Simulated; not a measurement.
A geometry relaxed with PBE0-D3(BJ)/def2-TZVP, charge 0, multiplicity 1:

```xyz
10

C      2.2703    -0.6704    -0.3408
C      1.0528    -0.2507     0.0189
Ge    -0.2581     0.0521    -1.4192
Si    -2.0798     0.6083     0.1397
H      2.5259    -0.8296    -1.3865
H      3.0597    -0.8737     0.3807
H      0.8524    -0.1056     1.0795
H     -3.3003     1.1724    -0.5017
H     -1.6409     1.5579     1.2064
H     -2.4820    -0.6608     0.8228
```

Q: Write the SMILES and the bond lengths and angles.

A: `C=[CH][Ge][SiH3]`
Bonded distances (Å): C1–C2 1.337, C1–H5 1.088, C1–H6 1.089, C2–Ge3 1.969, C2–H7 1.089, Ge3–Si4 2.461, Si4–H8 1.490, Si4–H9 1.494, Si4–H10 1.496. Bond angles (°): C2–C1–H5 121.2, C2–C1–H6 122.7, H5–C1–H6 116.1, C1–C2–Ge3 117.3, C1–C2–H7 118.1, Ge3–C2–H7 124.6, C2–Ge3–Si4 93.7, Ge3–Si4–H8 114.8, Ge3–Si4–H9 112.2, Ge3–Si4–H10 107.2, H8–Si4–H9 107.9, H8–Si4–H10 107.3, H9–Si4–H10 107.0.
